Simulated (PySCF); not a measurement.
# AtF and its ions

PBE; PySCF, scalar-relativistic core potentials, basis sets At cc-pVDZ-PP with ECP60, F cc-pVDZ. Neutral (UKS): singlet (closed shell), Re = 2.071 Å, ωe = 550 cm⁻¹, De = 2.99 eV, HOMO -6.33 eV, LUMO -4.58 eV.

AtF⁺ (UKS): doublet (π ↑), Re = 2.012 Å, ωe = 616 cm⁻¹. The energies at the minima are -362.21565 hartree for AtF and -361.84730 for AtF⁺.

Task: Work out the adiabatic ionisation energy, without and with harmonic zero-point energies (1 hartree = 27.2114 eV, 1 eV = 8065.5 cm⁻¹), and the change of the bond length.

Result: At PBE: 0.36835 hartree = 10.023 eV between the minima; the zero-point term (616.0 − 550.0)/2 cm⁻¹ = +0.004 eV makes it 10.027 eV. Re changes by -5.9 pm against the neutral. Minus the HOMO energy is 6.33 eV, -3.69 eV from the value between the minima; self-interaction puts the Kohn–Sham level too high, less so with exact exchange. The electron leaves a π orbital, and the shorter bond of the ion fits an antibonding orbital, or a change in how ionic the bond is.

Spin–orbit coupling is left out, which matters for elements this heavy, above all for dissociation energies. Counting both spins, an empty level lies below a filled one in some of these solutions, because spin and occupation are held. States were picked by a PBE0 search and need not be the measured ground states.
